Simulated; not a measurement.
Cu4+, 25 electrons, occupied as [Ne] 3s2 3p4 3d7 4d2 (not the ground configuration).

All-electron calculation, scalar-relativistic Kohn-Sham, revPBE, spin-unpolarised, spherical densities, point nucleus. Program: a radial shooting solver on a logarithmic mesh with Libxc functionals.

Energy parts (hartree):
total: -1641.02336
kinetic: 1665.76463
electron-nucleus: -3864.26770
Hartree: 621.37174
exchange-correlation: -63.89204

Orbitals (lengths in bohr, moments of r in powers of bohr; <r^-3> diverges for s and p1/2; r(max) is where P^2 peaks; r(90%) holds 90 % of the orbital's charge):
\begin{tabular}{lrrrrrr}
orbital & occ. & eigenvalue (hartree) & <r^-3> & <r> & r(90%) & r(max) \\ \hline
1s & 2 & -329.4433 & - & 0.05212 & 0.0931 & 0.03411 \\
2s & 2 & -42.99326 & - & 0.2349 & 0.364 & 0.1964 \\
2p & 6 & -37.66174 & 708.2 & 0.2061 & 0.337 & 0.1580 \\
3s & 2 & -7.79427 & - & 0.6845 & 1.02 & 0.6043 \\
3p & 4 & -6.18805 & 100.7 & 0.7032 & 1.07 & 0.6054 \\
3d & 7 & -3.57699 & 11.31 & 0.7360 & 1.19 & 0.5573 \\
4d & 2 & -1.15580 & 1.427 & 2.423 & 3.55 & 2.210 \\
\end{tabular}

The highest occupied level is 4d at -31.451 eV. Summed over all electrons, <r^2> = 21.81 bohr^2, which gives a Langevin (diamagnetic) susceptibility term of -17.3 x 10^-6 cm^3/mol.

Cost: the calculation behind this took 0.09 s of wall time on one thread (processor not recorded).
